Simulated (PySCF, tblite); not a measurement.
Compound: C5H6F3P.
Numbering: `[CH3:1][C:2]#[C:3][P:4]([CH3:5])[C:6]([F:7])([F:8])[F:9]` (hydrogens: H10, H11, H12 on C1; H13, H14, H15 on C5)

Computed with GFN2-xTB (tblite), gas phase: Langevin dynamics at 400 K from the optimised GFN2-xTB geometry, time step 0.5 fs, friction 0.01 fs⁻¹, 2000 steps. Over the second half of the run the saved frames average 411 K.

Frame at 250 fs, instantaneous temperature 293 K:
```
atom  x, y, z in Å
C1      1.912   -2.308   -0.123
C2      1.113   -1.112   -0.510
C3      0.247   -0.200   -0.526
P4     -0.473    1.272   -1.224
C5     -2.116    0.542   -1.770
C6     -1.177    1.983    0.384
F7     -0.344    2.889    0.928
F8     -1.490    1.155    1.407
F9     -2.313    2.577    0.056
H10     1.672   -3.232   -0.654
H11     1.594   -2.546    0.933
H12     2.944   -2.066   -0.104
H13    -2.417   -0.240   -1.061
H14    -1.806    0.192   -2.787
H15    -2.723    1.403   -2.025
```

Frame at 425 fs, instantaneous temperature 290 K:
```
atom  x, y, z in Å
C1      1.706   -2.191    0.266
C2      1.112   -0.966   -0.247
C3      0.472    0.111   -0.284
P4     -0.269    1.446   -1.117
C5     -1.683    0.606   -1.992
C6     -1.325    1.652    0.489
F7     -0.611    1.950    1.546
F8     -2.010    0.567    0.912
F9     -2.288    2.729    0.400
H10     2.309   -2.676   -0.487
H11     0.925   -3.037    0.611
H12     2.326   -1.926    1.052
H13    -2.550    0.369   -1.268
H14    -1.274   -0.365   -2.420
H15    -2.122    1.262   -2.745
```

Frame at 625 fs, instantaneous temperature 398 K:
```
atom  x, y, z in Å
C1      1.503   -1.452    0.946
C2      0.764   -0.598   -0.003
C3      0.152    0.165   -0.730
P4     -0.440    1.847   -1.185
C5     -1.737    1.551   -2.466
C6     -1.364    1.917    0.434
F7     -0.458    1.983    1.360
F8     -2.309    1.102    0.758
F9     -1.961    3.147    0.410
H10     1.867   -0.759    1.709
H11     2.404   -1.960    0.526
H12     0.966   -2.189    1.347
H13    -1.273    0.888   -3.274
H14    -1.883    2.507   -2.990
H15    -2.661    1.086   -2.055
```

Frame at 800 fs, instantaneous temperature 302 K:
```
atom  x, y, z in Å
C1      0.860   -2.020    1.232
C2      0.492   -0.959    0.390
C3      0.241   -0.008   -0.300
P4     -0.103    1.476   -1.202
C5     -1.435    1.107   -2.457
C6     -1.182    2.000    0.176
F7     -0.510    2.151    1.385
F8     -2.349    1.408    0.427
F9     -1.583    3.251   -0.097
H10     1.011   -1.670    2.312
H11     1.726   -2.563    0.787
H12     0.068   -2.853    1.272
H13    -2.220    1.871   -2.225
H14    -1.766    0.129   -2.303
H15    -0.915    1.179   -3.437
```

Frame at 1000 fs, instantaneous temperature 425 K:
```
atom  x, y, z in Å
C1      0.740   -2.108    1.161
C2      0.557   -0.834    0.449
C3      0.529    0.171   -0.231
P4      0.466    1.781   -0.907
C5     -0.181    1.215   -2.550
C6     -1.291    2.074   -0.134
F7     -1.171    2.436    1.147
F8     -2.158    1.126   -0.238
F9     -1.863    3.096   -0.753
H10    -0.116   -2.835    1.048
H11     0.811   -1.872    2.224
H12     1.666   -2.558    0.712
H13     0.715    1.204   -3.138
H14    -0.842    1.915   -3.056
H15    -0.649    0.312   -2.499
```

Problem. What do single points at PBE0/pcSseg-1 (PySCF, gas phase) give on these frames?

Solution. 
```csv
t (fs),GFN2-xTB E above start (eV),DFT E above lowest frame (eV),HOMO (eV),LUMO (eV),dipole (D)
250,0.64,0.15,-7.20,-0.67,3.25
425,0.94,0.61,-7.34,-1.14,4.00
625,0.85,0.32,-7.11,-0.31,1.93
800,0.64,0.20,-7.14,-0.46,3.26
1000,0.44,0.00,-7.27,-0.37,2.84
```

Both levels order the frames alike by energy; measured from each level's lowest frame they differ by 0.11 eV at most. The HOMO–LUMO gap runs from 6.20 to 6.90 eV. These are instantaneous structures, not minima.

Problem. And the isotropic GIAO shieldings (ppm) from the same runs?

Solution. 
```tsv
atom	250 fs	425 fs	625 fs	800 fs	1000 fs	mean	range
C1	174.8	173.7	181.2	176.5	174.7	176.2	7.5
C2	54.2	56.2	71.8	75.5	72.0	65.9	21.3
C3	99.1	94.2	99.8	108.9	104.7	101.3	14.7
P4	352.2	366.1	354.5	385.6	396.1	370.9	43.9
C5	169.7	163.5	173.6	175.0	178.3	172.0	14.8
C6	47.0	35.1	53.7	42.7	52.2	46.1	18.6
F7	238.0	231.7	251.3	211.0	247.1	235.8	40.3
F8	238.6	229.1	274.2	246.2	264.6	250.5	45.1
F9	247.3	198.9	237.7	236.5	255.3	235.1	56.4
H10	29.3	30.0	29.3	27.8	28.6	29.0	2.2
H11	28.2	26.8	29.2	28.6	29.2	28.4	2.4
H12	30.2	30.3	32.2	28.1	28.3	29.8	4.1
H13	28.7	27.3	29.1	29.2	30.7	29.0	3.4
H14	29.4	29.0	29.9	30.8	30.6	29.9	1.8
H15	29.9	29.9	28.8	29.4	31.8	30.0	3.0
```

The cost below is that of the whole dynamics run. Hardware: one thread, Intel Xeon Platinum 8488C (x86_64) (shared host). Cost: 16 s wall, 0.19 GiB resident at most.
